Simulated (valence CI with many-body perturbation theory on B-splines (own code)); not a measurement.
# Sg⁷²⁺: E2, M1, M2 decay

Calculated by valence CI with perturbative core correlation (CI+MBPT): six valence electrons over a frozen Dirac-Fock core [Ar] 3d10, radial functions for each j: 9 s, 9 p, 8 d, 6 f, 3 g, 1 h, with the one-electron correlation potential Σ1, the two-electron term Σ2, the three-electron term Σ3, Breit, model QED; selected CI, second order for the rest, scaled by the run's own slope (own B-spline code, finite nucleus).

No measured spectrum was set against this ion. As an estimate, large intervals hold to a few tenths of a per cent, small ones and those within an open d or f shell to about a per cent. Among the levels kept, up to 700 cm⁻¹ of a level comes from second order outside the variational space, and about a tenth of that is noise between levels of different J, which matters for small intervals.

Lines 1 to 17 of 17 in falling wavelength, among levels below 992.91 eV, chosen from the decays that carry over 1 % of a level's rate. Wavelengths and rates use the calculated energies. Electric multipoles are in the length gauge with retardation, E1 and E2 with the static RPA response of the core. M1 uses the relativistic operator with retardation. Weak lines are less certain than strong ones. Lines between different terms over intervals too small for the method are left out, as are lines whose strength nearly cancels. The highest levels of a list are the least certain.

Levels are named by their leading jj configuration (3d3/2^4 stands for four electrons in 3d with j = 3/2), which in mixed levels can hold well under half, so a name can repeat and another be missing. Letters in brackets count levels of one name in rising energy.

| λ vac (Å) | Upper | Lower | Type | A (s⁻¹) | Branch % |
| --- | --- | --- | --- | --- | --- |
| 2410 | (4s^2 4p1/2^2 4p3/2 4d3/2) J=0 | (4s^2 4p1/2^2 4p3/2 4d3/2) J=2 | E2 | 5.08e-02 | 67.5 |
| 835.0 | (4s^2 4p1/2^2 4p3/2^2) J=0 | (4s^2 4p1/2^2 4p3/2^2) J=2 | E2 | 1.16e+01 | 100.0 |
| 100.4 | (4s^2 4p1/2^2 4p3/2 4d5/2) J=4 | (4s^2 4p1/2^2 4p3/2 4d3/2) J=3 | M1 | 1.10e+07 | 98.3 |
| 44.36 | (4s^2 4p1/2^2 4p3/2 4d3/2) J=0 | (4s^2 4p1/2^2 4p3/2^2) J=2 | M2 | 2.44e-02 | 32.5 |
| 30.62 | (4s^2 4p1/2^2 4p3/2 4d5/2) J=4 | (4s^2 4p1/2^2 4p3/2^2) J=2 | M2 | 1.57e+05 | 1.4 |
| 18.73 | (4s^2 4p1/2 4p3/2^3) J=1 | (4s^2 4p1/2^2 4p3/2^2) J=0 | M1 | 8.16e+08 | 15.8 |
| 18.73 | (4s^2 4p1/2 4p3/2^2 4d3/2) J=2 [a] | (4s^2 4p1/2^2 4p3/2 4d3/2) J=3 | M1 | 3.06e+08 | 1.2 |
| 18.72 | (4s^2 4p1/2 4p3/2^2 4d3/2) J=2 [a] | (4s^2 4p1/2^2 4p3/2 4d3/2) J=1 | M1 | 3.03e+08 | 1.2 |
| 18.67 | (4s^2 4p1/2 4p3/2^2 4d3/2) J=0 | (4s^2 4p1/2^2 4p3/2 4d3/2) J=1 | M1 | 2.49e+09 | 2.6 |
| 18.53 | (4s^2 4p1/2 4p3/2^2 4d3/2) J=2 [a] | (4s^2 4p1/2^2 4p3/2 4d3/2) J=2 | M1 | 1.32e+09 | 5.0 |
| 18.41 | (4s^2 4p1/2 4p3/2^2 4d3/2) J=4 | (4s^2 4p1/2^2 4p3/2 4d3/2) J=3 | M1 | 4.09e+08 | 11.2 |
| 18.41 | (4s^2 4p1/2 4p3/2^2 4d3/2) J=4 | (4s^2 4p1/2^2 4p3/2 4d3/2) J=3 | E2 | 3.51e+08 | 9.6 |
| 18.32 | (4s^2 4p1/2 4p3/2^3) J=1 | (4s^2 4p1/2^2 4p3/2^2) J=2 | M1 | 2.15e+09 | 41.6 |
| 18.32 | (4s^2 4p1/2 4p3/2^3) J=1 | (4s^2 4p1/2^2 4p3/2^2) J=2 | E2 | 3.88e+08 | 7.5 |
| 18.22 | (4s^2 4p1/2 4p3/2^2 4d3/2) J=4 | (4s^2 4p1/2^2 4p3/2 4d3/2) J=2 | E2 | 1.53e+08 | 4.2 |
| 18.17 | (4s^2 4p1/2 4p3/2^3) J=2 | (4s^2 4p1/2^2 4p3/2^2) J=2 | M1 | 1.25e+09 | 6.3 |
| 18.17 | (4s^2 4p1/2 4p3/2^3) J=2 | (4s^2 4p1/2^2 4p3/2^2) J=2 | E2 | 4.78e+08 | 2.4 |

Time and hardware: the calculation behind this took 17 min of wall time on one thread of Intel Xeon at 2.3 GHz. The host was shared, so the time is rough.
